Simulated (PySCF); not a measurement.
Members of one series of related molecules.

All values: PBE0/def2-SVPD (PySCF) at PBE0-D3(BJ)/def2-SVP geometries, gas phase, one conformer each. Core orbitals are frozen in the response; Δα² is half the sum of the squared differences of the principal polarisabilities.

Question: Rank by vertical ionisation energy (ΔSCF), highest first.
A. `CS[SiH2]OC(C)=O`
B. `CS[SiH2]C(=O)N(C)C`
C. `CCC[SiH2]SC`

Answer: A (9.14 eV), C (8.79 eV), B (8.67 eV).

Question: Rank by mean static polarisability, highest first.
A. `CS[SiH2]N([SiH3])[SiH3]`
B. `C([SiH2]SC)CC`
C. `S(C)[SiH2]c1ccccc1`
D. `COC(=O)[SiH2]SC`
E. `N(C(=O)[SiH2]SC)(C)C`
F. `CS[SiH2]OC(C)=O`

Answer: C (19.37 Å³), A (17.80 Å³), E (16.69 Å³), B (15.01 Å³), D (13.86 Å³), F (13.50 Å³).

All values together:

```csv
SMILES,formula,μ (D),HOMO (eV),LUMO (eV),α (Å³),Δα (Å³),electrons,α per electron (Å³),ΔSCF removal energy (eV)
CS[SiH2]N([SiH3])[SiH3],CH11NSSi3,1.36,-7.08,-0.31,17.80,2.41,82,0.217,8.88
CCC[SiH2]SC,C4H12SSi,1.01,-6.75,0.10,15.01,6.52,66,0.227,8.79
CS[SiH2]c1ccccc1,C7H10SSi,0.77,-6.85,-0.77,19.37,11.82,82,0.236,8.62
CS[SiH2]C(=O)N(C)C,C4H11NOSSi,3.59,-6.99,-0.55,16.69,6.32,80,0.209,8.67
COC(=O)[SiH2]SC,C3H8O2SSi,1.29,-6.94,-0.90,13.86,4.30,72,0.193,8.84
CS[SiH2]OC(C)=O,C3H8O2SSi,0.90,-7.05,-0.26,13.50,5.85,72,0.187,9.14
```

Conformers: `[CH3:1][S:2][SiH2:3][N:4]([SiH3:5])[SiH3:6]` with C1–S2–Si3–N4 57°, S2–Si3–N4–Si5 -121°; `[CH3:1][CH2:2][CH2:3][SiH2:4][S:5][CH3:6]` with C1–C2–C3–Si4 180°, C2–C3–Si4–S5 180°, C3–Si4–S5–C6 179°; `[CH3:1][S:2][SiH2:3][c:4]1[cH:5][cH:6][cH:7][cH:8][cH:9]1` with C1–S2–Si3–C4 178°, S2–Si3–C4–C5 1°; `[CH3:1][S:2][SiH2:3][C:4](=[O:5])[N:6]([CH3:7])[CH3:8]` with C1–S2–Si3–C4 -177°, S2–Si3–C4–O5 117°, Si3–C4–N6–C7 -1°; `[CH3:1][O:2][C:3](=[O:4])[SiH2:5][S:6][CH3:7]` with C1–O2–C3–O4 0°, O2–C3–Si5–S6 122°, C3–Si5–S6–C7 62°; `[CH3:1][S:2][SiH2:3][O:4][C:5]([CH3:6])=[O:7]` with C1–S2–Si3–O4 177°, S2–Si3–O4–C5 -179°, Si3–O4–C5–C6 180°.

How closely does the mean polarisability follow the number of electrons in this set?

The correlation coefficient is 0.81; α per electron runs from 0.187 to 0.236 Å³.

Cost: 6 timed runs behind this (TDDFT PBE0/def2-SVPD; inputs of 15 to 19 atoms) took 1.7 to 9.7 min of wall time each (median 2.9 min), on one thread of various Arm Neoverse and Intel Xeon processors (where recorded). Some hosts were shared with other jobs.
